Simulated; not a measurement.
Cm III, configuration [Rn] 5f8. Method: scalar-relativistic Kohn-Sham, PBE, spin-unpolarised, spherical densities, finite nucleus; Fermi nuclear charge, rms radius 5.8153 fm; computed with a radial shooting solver on a logarithmic mesh with Libxc functionals. Some entries of the table are withheld. Estimate them.

orbital  occ.  eigenvalue (eV)  <r> (bohr)  r(max) (bohr)
1s          2              (1)     0.01280       0.007511
2s          2        -24478.72     0.05371        0.04519
2p          6        -20034.95     0.05065        0.03909
3s          2        -6274.773      0.1387         0.1282
3p          6        -5053.136      0.1439         0.1321
3d         10        -4058.917      0.1312         0.1082
4s          2        -1647.666      0.2989         0.2849
4p          6        -1249.116      0.3237         0.3065
4d         10        -870.9734      0.3351         0.3092
4f         14        -478.9904      0.3275         0.2663
5s          2        -382.1327      0.6136         0.5854
5p          6        -256.3211      0.6929         0.6524
5d         10        -130.0872         (2)         0.7317
6s          2         -66.3808       1.357          1.239
6p          6         -37.1732       1.700          1.498
5f          8         -16.8602       1.270         0.9252
7s          0         -14.9678       3.393          3.062
6d          0         -13.1619       2.728          2.204
7p          0          -9.8265       4.386          3.978

Answer. 
(1) 1s eigenvalue (eV): -128711.7
(2) 5d <r> (bohr): 0.8064

Run time: the calculation behind this needed 0.18 s (wall time) on one thread (processor not recorded).
